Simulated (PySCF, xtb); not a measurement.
B(F)2(Cl)(OH2) (BClF2H2O), SMILES FB(Cl)F.O (of its parts, which are bonded in the computed structure), neutral, multiplicity 1.

xtb with GFN2-xTB at its own geometry gives an orbital gap of 7.62 eV and a dipole moment of 5.58 D.

The structure is a stationary point at B3LYP-D3(BJ)/def2-SVP.

Task: What does CAM-B3LYP/def2-TZVP (PySCF) give? (An estimate is asked for; the answer gives what the named calculation found.)

Result: gap 10.52 eV (levels -10.15 and 0.37 eV), dipole 4.79 D.
